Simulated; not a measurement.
Values are calculated unless marked as measured or tabulated.
The radium ion Ra46+, configuration [Kr] 4d6.

Code: a radial shooting solver on a logarithmic mesh with Libxc functionals. Model: scalar-relativistic Kohn-Sham, LB94 model potential, spin-polarised, spherical densities, finite nucleus; open shells are filled with parallel spins first (spin-orbit coupling, left out, can overturn this in heavy ions); Fermi nuclear charge, rms radius 5.7211 fm.

Energy parts (Ry):
part                    energy
kinetic             54890.4058
electron-nucleus  -111391.8844
Hartree             10116.3928
(The LB94 potential has no energy functional, so no total or exchange-correlation energy is given.)

Orbitals (lengths in bohr, moments of r in powers of bohr):
| orbital | occ. | eigenvalue (Ry) | <r^2> | <r> |
|---|---|---|---|---|
| 1s down | 1 | -7839.570 | 0.0002955 | 0.01455 |
| 1s up | 1 | -7839.552 | 0.0002955 | 0.01455 |
| 2s up | 1 | -1575.628 | 0.004436 | 0.06110 |
| 2s down | 1 | -1575.505 | 0.004435 | 0.06109 |
| 2p up | 3 | -1354.343 | 0.003880 | 0.05628 |
| 2p down | 3 | -1354.255 | 0.003878 | 0.05627 |
| 3s up | 1 | -510.7208 | 0.02795 | 0.1563 |
| 3s down | 1 | -510.6244 | 0.02797 | 0.1564 |
| 3p up | 3 | -448.2211 | 0.02928 | 0.1590 |
| 3p down | 3 | -448.1302 | 0.02930 | 0.1591 |
| 3d up | 5 | -391.2306 | 0.02413 | 0.1440 |
| 3d down | 5 | -390.9981 | 0.02416 | 0.1441 |
| 4s up | 1 | -228.6437 | 0.1147 | 0.3194 |
| 4s down | 1 | -228.0839 | 0.1145 | 0.3191 |
| 4p up | 3 | -206.1396 | 0.1263 | 0.3341 |
| 4p down | 3 | -205.5427 | 0.1261 | 0.3338 |
| 4d up | 5 | -183.7458 | 0.1269 | 0.3331 |
| 4d down | 1 | -183.1929 | 0.1266 | 0.3327 |

The highest occupied level is 4d down at -2492.5 eV. For comparison, the ionisation energy in NIST's Atomic Spectra Database is 2477 eV (theoretical). In exact Kohn-Sham theory the highest level is minus the ionisation energy, but local and semilocal functionals leave it too shallow, through self-interaction and a potential that decays too fast; potentials with the right tail come closer. The density falls to 0.001 e/bohr^3 at r = 0.92 bohr. The electron density at the nucleus is 4.853e+06 e/bohr^3 (large components only). Summed over all electrons, <r^2> = 2.253 bohr^2, which gives a Langevin (diamagnetic) susceptibility term of -1.78 x 10^-6 cm^3/mol. Spin moment in Bohr magnetons: 4.

The calculation behind this took 0.3 s of wall time on one thread (processor not recorded).
